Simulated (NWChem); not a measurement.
```tsv
	SMILES	formula	geometry optimised at
A	OCC[SeH]	C2H6OSe	B3LYP/6-31G* (spherical d)
B	O=CCB(F)F	C2H3BF2O	B3LYP/6-31G* (spherical d)
C	O([SiH2]N)[SiH3]	Si2NH7O	B3LYP/6-31G* (spherical d)
D	C[Se]OC	C2H6OSe	B3LYP/6-31G* (spherical d)
```

Rank by dipole moment, lowest first, as NWChem gives it at BLYP/def2-TZVP. Flexible species stand in one conformer each, which need not be the lowest.

C (1.44 D), D (1.77 D), A (2.41 D), B (3.37 D)
